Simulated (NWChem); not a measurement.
```
         SMILES  formula  geometry optimised at
-  ------------  -------  ---------------------
A  [O]([GeH3])C   CH6GeO          PBE0/def2-SVP
B    [HfH3][Br]   HfH3Br          PBE0/def2-SVP
C       FB(F)Br    BBrF2          PBE0/def2-SVP
D    C[O][TiH3]   CH6OTi          PBE0/def2-SVP
```

Q: Rank by static isotropic polarisability, lowest first, as NWChem gives it at PBE/def2-SVPD; def2 core potentials past Kr.

A: C (37.1 bohr³), A (51.9 bohr³), D (66.7 bohr³), B (71.8 bohr³)
